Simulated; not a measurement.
The structure below was handed to an optimiser as a first guess. C2H8F2Si2 (intended: SMILES C[Si@@H](F)[Si@@H](C)F), flat 2D drawing with 0.05 A of noise.

```xyz
14

C      2.1293     0.2972    -0.0404
Si     0.5367    -0.7355     0.0094
F      1.4311    -2.3582     0.0447
Si    -0.4778     0.8940    -0.0184
C     -2.0816    -0.1938    -0.0528
F     -1.5607     2.3624    -0.0624
H      2.6880    -0.7194     0.0421
H      1.5510     1.2184    -0.0397
H      2.9933     0.7512     0.0181
H     -0.6645    -1.7526     0.0802
H      0.6647     1.7217     0.0368
H     -2.6387     0.5867    -0.0211
H     -1.5843    -1.2271    -0.0440
H     -2.9865    -0.8452     0.0475
```
Charge 0, spin multiplicity 1.

Question: Where does a relaxation with PBE0/def2-TZVP, restricted take it?

Answer: After 29 energy evaluations the energy has fallen by 337.9 kcal/mol and the intended bonds are there, as the stereoisomer C[Si@H](F)[Si@H](C)F. The end point (C2): minimum.

Final geometry:
```xyz
14

C      2.5503     0.1288    -0.1083
Si     0.9231    -0.7309     0.1615
F      0.7160    -1.8296    -1.0015
Si    -0.9225     0.7354     0.1405
C     -2.5505    -0.1323    -0.0971
F     -0.7186     1.7960    -1.0579
H      3.3716    -0.5915    -0.1257
H      2.5514     0.6817    -1.0501
H      2.7382     0.8392     0.7018
H      0.9423    -1.4797     1.4512
H     -0.9388     1.5258     1.4052
H     -3.3706     0.5882    -0.1422
H     -2.5523    -0.7206    -1.0171
H     -2.7395    -0.8108     0.7397
```

Bonds are judged by distance (1.2 times the sum of covalent radii, 1.32 for bridging hydrogen, 1.5 where pieces are held stiffly; atoms across a flat four-ring of two O, N, S or halogen bridges, and doubly bridged s-block atoms, are not joined).
